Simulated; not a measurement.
CH₃NO₄Sn (SMILES O=C=[N][Sn]([OH])([OH])[OH]), singlet, geometry from GFN2-xTB (such geometries of metal compounds can be far from the true shape) (all electrons, no relativity), with bond 9-6 at 1.8 times its length; SC-NEVPT2/STO-3G, CASSCF(2,3).

Input for the program:
Input:
```yaml
crystal:
  periodic: [false, false, false]
  atoms:
    - {symbol: O, position_ang: [3.64159518, 0.52832974, -0.38458401]}
    - {symbol: C, position_ang: [2.51766888, 0.27756606, -0.42642057]}
    - {symbol: N, position_ang: [1.37342733, -0.02867513, -0.56432638]}
    - {symbol: Sn, position_ang: [-0.48454775, -0.06611108, 0.06057548]}
    - {symbol: O, position_ang: [-1.28138956, 1.64062384, -0.02866584]}
    - {symbol: O, position_ang: [-0.54892460, -0.66928245, 1.84598567]}
    - {symbol: O, position_ang: [-1.42500195, -1.23431665, -1.07374248]}
    - {symbol: H, position_ang: [-1.66474092, 1.86578207, -0.87871142]}
    - {symbol: H, position_ang: [-0.88245304, 0.55805119, 3.01440705]}
    - {symbol: H, position_ang: [-1.18389018, -2.16030358, -1.00830955]}
basis:
  gaussian:
    orbitals: STO-3G
magnetization: {spin_polarized: false}
correlation: {method: sc_nevpt2, electrons: all, active_space: {window: {electrons: 2, orbitals: 3}}}
```

The log (banner, timings and long lists left out):

```
Functional definition: HF
844 factors; integrals over basis functions are off by at most 3.7e-5 eV
mean field evaluation 1: about -172821.4914 eV, gradient 4.6e1 eV
mean field evaluation 2: about -172821.6255 eV, gradient 4.6e1 eV
mean field evaluation 4: about -172829.6003 eV, gradient 4.8e0 eV
mean field evaluation 8: about -172829.6878 eV, gradient 1.7e-1 eV
mean field -172829.68802779 eV, -6351.3738868511 hartree, gradient 4.5e-6 eV, S^2 0.000000; 0 other end points of the search recorded, 0 dependent functions left out; unrestricted orbitals would lower it
reference -172829.68802779 eV, -6351.3738868511 hartree; 49, 49 occupied and 11, 11 virtual orbitals, 844 factors
state -172832.76439114 eV, -6351.4869411191 hartree
state -172832.76439114 eV, -6351.4869411191 hartree; corrected -172841.09907926 eV, -6351.7932352580 hartree
state -172830.29571754 eV, -6351.3962190376 hartree
state -172830.29571754 eV, -6351.3962190376 hartree; corrected -172839.89085021 eV, -6351.7488336595 hartree
state -172832.76439114 eV, -6351.4869411191 hartree; corrected -172841.09907926 eV, -6351.7932352580 hartree
WARN: 1 active orbitals are nearly empty or full. The corrections depend on them more than the energy does, and are more stable in an active space without them
Total energy: -172841.09907926 eV, -6351.7932352580 hartree
```
